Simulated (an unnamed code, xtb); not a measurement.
# Isomers of C4H8SSe in order of energy

8 gas-phase structures of C4H8SSe, from a drawn sample of its isomers (lower ones may exist). Each was relaxed with GFN2-xTB; where two conformers were screened, the lower at r2SCAN-D4/def2-SVP is listed:

A. `C=C[C@H]([SeH])CS`, a singlet
B. `CSCC(C)=[Se]`, a singlet
C. `C1CSC[Se]C1`, a singlet
D. `CC(=S)[C@H](C)[SeH]`, a singlet
E. `C=C(C[SeH])SC`, a singlet
F. `SCC1C[Se]C1`, a singlet
G. `CSC1C[Se]C1`, a singlet
H. `CC1(S)C[Se]C1`, a singlet

Q: Estimate their order in r2SCAN-D4/def2-SVP energy at these geometries, lowest first.

A: Calculated order at r2SCAN-D4/def2-SVP: C (0.000), D (0.214), H (0.354), F (0.536), G (0.619), B (0.666), A (0.725), E (0.729) eV. Less than 1 kcal/mol parts A and E, so the order within that pair means little.

Energies above the lowest of each column, in eV; the last columns are at B3LYP-D3(BJ)/def2-SVP geometries and were run for some of them only (a dash: not run or not comparable):

```csv
structure,GFN2-xTB,HF/STO-3G,r2SCAN-D4/def2-SVP,B3LYP-D3(BJ)/def2-SVP,CCSD(T)/def2-SVP + ΔMP2/def2-TZVPP
C,0.000,0.000,0.000,0.000,0.000
D,0.287,2.028,0.214,0.164,0.287
H,0.116,0.848,0.354,0.373,0.280
F,0.269,0.864,0.536,0.516,0.440
G,0.431,0.727,0.619,0.603,–
B,0.467,1.815,0.666,0.541,–
A,0.862,2.366,0.725,–,–
E,0.873,1.978,0.729,–,–
```

Every level run on C puts it lowest or level with the lowest. CCSD(T)/def2-SVP + ΔMP2/def2-TZVPP orders those it was run on as C (0.000), H (0.280), D (0.287), F (0.440) eV. Less than 1 kcal/mol parts H and D, so the order within that pair means little. Flexible structures stand in one conformer each, not always the lowest. Frequencies (GFN2-xTB) were run for C, D, F, H alone. The ΔMP2 step shifts differences by up to 0.273 eV, which makes them less sure. ΔMP2 is the change of the MP2 energy from the smaller to the larger basis.

Over these structures GFN2-xTB departs from r2SCAN-D4/def2-SVP by 0.156 eV on average once a common shift is removed. The r2SCAN-D4/def2-SVP energy: about 2.4 s on a shared host (unnamed code).

Hardware used for the timed runs behind this: 4 threads of Arm Neoverse V1. The machines were shared, and the unnamed code was a development build.
